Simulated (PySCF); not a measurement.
# Core-level binding energies of Cu(PH3)(SMe)

Species: Cu(PH3)(SMe), CH6CuPS (singlet state).
Structure used (PBE0-D3(BJ)/def2-SVP), in Å, numbered top down from 1:
```xyz
10
CH6CuPS angstrom
Cu     0.3204   -0.7360    0.1853
P      0.3287   -0.7716    2.3798
H      0.9796    0.2650    3.0997
H      0.9185   -1.8717    3.0555
H     -0.9009   -0.7483    3.0902
S      0.3374   -0.7644   -1.9662
C     -0.3551    0.8778   -2.3754
H     -1.3820    1.0049   -2.0008
H     -0.3869    0.9655   -3.4717
H      0.2649    1.7021   -1.9920
```

Method: delta-SCF UKS SCAN, pcX-2 on the ionised atom (unc-x2c-TZVPall on a metal), pcseg-1 elsewhere, spin-free X2C in PySCF 2.14.0. These are vertical core ionisation energies against the vacuum level, from separate self-consistent calculations with and without the core hole.

**Question.** What binding energy does each computed site have?

**Answer.** 
| atom(s) | environment | level | binding energy (eV) | 2p1/2 (eV) | count |
| --- | --- | --- | --- | --- | --- |
| Cu1 | copper bonded to P and S | Cu 2p3/2 | 938.14 | 958.79 | 1 |
| P2 | phosphorus bonded to Cu and 3 H | P 2p3/2 | 138.03 | 138.92 | 1 |
| P2 | phosphorus bonded to Cu and 3 H | P 1s | 2151.69 | – | 1 |
| S6 | sulfur bonded to C and Cu | S 1s | 2474.81 | – | 1 |
| C7 | carbon bonded to S and 3 H | C 1s | 290.24 | – | 1 |

**Question.** Which photon wavelength matches the P 2p3/2 of P2 threshold?

**Answer.** λ = hc/E = 12398.42 eV Å / 138.03 eV = 89.824 Å.

Not every level is listed. Spin–orbit coupling isn't in the SCF: each 2p doublet comes from a relaxed spin-free hole plus a matrix of the shell (mean-field spin–orbit coupling and the ground-state 2p splitting), with 2p3/2 averaged over its two sublevels. 2p1/2 minus 2p3/2 (ligand field included): Cu 20.65 eV, P 0.89 eV. Satellites of the metal's 2p lines aren't described. Isolated species at its PBE0-D3(BJ)/def2-SVP geometry, gas phase. Metal 2p energies of this one-determinant scheme are less reliable than its 1s energies.

Time and hardware: the PySCF run behind this (10 atoms in its input) took 40 s (wall time) on one thread of Arm Neoverse V1, with a peak memory of 0.57 GiB. The host was shared with other jobs, which can slow a run.
